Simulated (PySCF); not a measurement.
One of the candidates below gave these computed data.

- 1H NMR: chemical shifts (computed TMS as zero) by class: 5.47 (2 H) ppm [GIAO PBE0/pcSseg-1]
- Dipole: 2.14 D [PBE0/def2-SVPD]
- Couplings: largest of the computed one-bond spin–spin couplings (means over like bonds): 19F–13C -343.5, 19F–13C -244.3, 13C–1H +162.8 (×2) Hz [B3LYP/pcJ-1, spin–dipole term left out for some pairs]
- Triplet: lowest triplet excitation (Tamm–Dancoff): 3.05 eV [TDA PBE0/def2-SVPD]
- Rotational structure: rotational constants A, B, C: 2.373, 1.391, 0.882 GHz [GFN2-xTB]
- 13C NMR: chemical shifts (computed TMS as zero) by class: 151.8 (1 C), 115.8 (1 C), 115.0 (1 C), 114.3 (1 C), 82.5 (1 C) ppm [GIAO PBE0/pcSseg-1]
- NMR, other nuclei: isotropic shieldings of nuclei other than C and H, by class: -87 (1 N), -86 (1 N), 263 (1 F), 429 (1 F) ppm [GIAO PBE0/pcSseg-1]
- UV, first state: lowest singlet excitation: 5.40 eV (229 nm, f = 0.484) [TDDFT PBE0/def2-SVPD]

Gas-phase values; electronic properties from PySCF, density fitting. Levels stand in brackets. One conformer (not necessarily the lowest) at the GFN2-xTB geometry, without solvent, vibrations or thermal averaging. NMR values are class means; diastereotopic atoms form classes of their own.

Question: Which candidate is it?
A. `C/N=C/[C@@H](C)[C@@H]1[C@H](F)[C@@H]1F`
B. `N#C/C=C(\C#N)C(F)F`
C. `N#C/C(F)=C(/C#N)CF`
D. `C=N[Si@@H]1NC[C@@H](CF)N1`

Answer: C. It is `N#C/C(F)=C(/C#N)CF`. Numbering: `[N:1]#[C:2]/[C:3]([F:4])=[C:5](/[C:6]#[N:7])[CH2:8][F:9]`. Its formula, C5H2F2N2, gives 5 degrees of unsaturation: 0 rings and 5 π bonds in the structure found. 5 carbons fall into 5 classes; from least to most shielded: vinylic C–F carbon [C3] (151.8 ppm), fully substituted alkene carbon [C5] (115.8 ppm), nitrile carbon [C2] (115.0 ppm), nitrile carbon [C6] (114.3 ppm), sp3 C–F carbon [C8] (82.5 ppm). All hydrogens form one class (5.47 ppm): methylene hydrogen. The other shieldings belong to: -87 ppm, nitrile nitrogen [N1]; -86 ppm, nitrile nitrogen [N7]; 263 ppm, vinyl fluorine [F4]; 429 ppm, alkyl fluorine [F9]. The couplings run between: -343.5 Hz, vinyl fluorine [F4] and vinylic C–F carbon [C3]; -244.3 Hz, alkyl fluorine [F9] and sp3 C–F carbon [C8]; +162.8 Hz, sp3 C–F carbon [C8] and its hydrogen (with 1 like pair). S1 is mainly HOMO→LUMO (weight 0.95); the largest Löwdin shares of the orbital it empties are 0.22 on the fully substituted alkene carbon, 0.19 on the vinylic C–F carbon and 0.13 on each of 2 atoms of one kind (nitrile nitrogen), of the orbital it fills 0.22 on the vinylic C–F carbon, 0.20 on the fully substituted alkene carbon, 0.14 on a nitrile nitrogen and 0.12 on a nitrile nitrogen. The optimised geometry has point group Cs and is an asymmetric top.

The others, at the same levels:
- `N#C/C=C(\C#N)C(F)F` fails: its computed 13C shifts are 135.2 (1 C), 125.0 (1 C), 118.6 (1 C), 117.9 (1 C), 116.7 (1 C) ppm, 1H shifts are 6.62 (1 H), 6.58 (1 H) ppm and rotational constant A is 2.476 GHz (against 2.373 GHz).
- `C/N=C/[C@@H](C)[C@@H]1[C@H](F)[C@@H]1F` fails: it has 11 hydrogens where the 1H data count 2; its computed 13C shifts are 170.8 (1 C), 74.6 (1 C), 73.2 (1 C), 50.8 (1 C), 36.3 (1 C), 25.8 (1 C), 19.0 (1 C) ppm, 1H shifts are 7.98 (1 H), 4.40 (1 H), 4.37 (1 H), 3.68 (3 H), 2.65 (1 H), 1.23 (3 H), 1.21 (1 H) ppm and rotational constant A is 2.053 GHz (against 2.373 GHz).
- `C=N[Si@@H]1NC[C@@H](CF)N1` fails: it has 10 hydrogens where the 1H data count 2; its computed 13C shifts are 174.6 (1 C), 87.2 (1 C), 58.3 (1 C), 47.7 (1 C) ppm, 1H shifts are 8.84 (1 H), 8.76 (1 H), 5.26 (1 H), 4.68 (1 H), 4.16 (1 H), 3.74 (1 H), 3.69 (1 H), 3.55 (1 H), 0.44 (1 H), 0.26 (1 H) ppm and rotational constant A is 4.079 GHz (against 2.373 GHz).

Each candidate is one conformer, not necessarily the lowest. The conformers computed, where there is a choice (atom-mapped SMILES and torsion angles):
- `[N:1]#[C:2]/[C:3]([F:4])=[C:5](/[C:6]#[N:7])[CH2:8][F:9]`: C3–C5–C8–F9 0°
- `[N:1]#[C:2]/[CH:3]=[C:4](\[C:5]#[N:6])[CH:7]([F:8])[F:9]`: C3–C4–C7–F8 11°
- `[CH3:1]/[N:2]=[CH:3]/[C@@H:4]([CH3:5])[C@@H:6]1[C@H:7]([F:8])[C@@H:9]1[F:10]`: N2–C3–C4–C5 -115°, C3–C4–C6–C7 158°

The conformers of `C=N[Si@@H]1NC[C@@H](CF)N1` aren't listed.

Wall time of the runs: TDDFT PBE0/def2-SVPD (11 atoms), 31 s; B3LYP/pcJ-1 indirect spin-spin coupling (11 atoms), 33 s; PBE0/pcSseg-1 NMR shielding (4 runs, 11 to 21 atoms), 20 s to 1.7 min each. They ran on one thread of various Arm Neoverse and Intel Xeon processors (where recorded). This isn't a like-for-like benchmark. Some hosts were shared with other jobs, which can slow a run.
